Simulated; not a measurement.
Coulomb parameter of the 5f shell of the einsteinium ion Es2+ in the model configuration [Rn] 5f10 7s1, as a second difference U = [E(n + 1) + E(n - 1) - 2 E(n)] / (1)^2 with all orbitals relaxed. "Bare": the charge of the atom changes with n. "Screened": the 7s shell takes up the change at fixed total charge, which measures U(5f,5f) + U(7s,7s) - 2 U(5f,7s). All-electron calculation, scalar-relativistic Kohn-Sham, r2SCAN, spin-unpolarised, spherical densities, finite nucleus; meta-GGA in the generalised Kohn-Sham scheme; Fermi nuclear charge, rms radius 5.85 fm (estimated from 0.836 A^(1/3) + 0.57 fm). Program: a radial shooting solver on a logarithmic mesh with Libxc functionals.

start: configuration [Rn] 5f10 7s1; E - E(n) (eV) 0.000
bare +1: configuration [Rn] 5f11 7s1; E - E(n) (eV) -18.121
bare -1: configuration [Rn] 5f9 7s1; E - E(n) (eV) 32.886
screened +1: configuration [Rn] 5f11; E - E(n) (eV) -6.191
screened -1: configuration [Rn] 5f9 7s2; E - E(n) (eV) 10.414

U(bare) = 14.765 eV, U(screened by 7s) = 4.222 eV, against the Slater integral F0(5f,5f) = 22.675 eV with frozen orbitals.

Cost: 5 timed runs behind this took 0.25 to 0.31 s of wall time each (median 0.27 s), on one thread (processor not recorded).
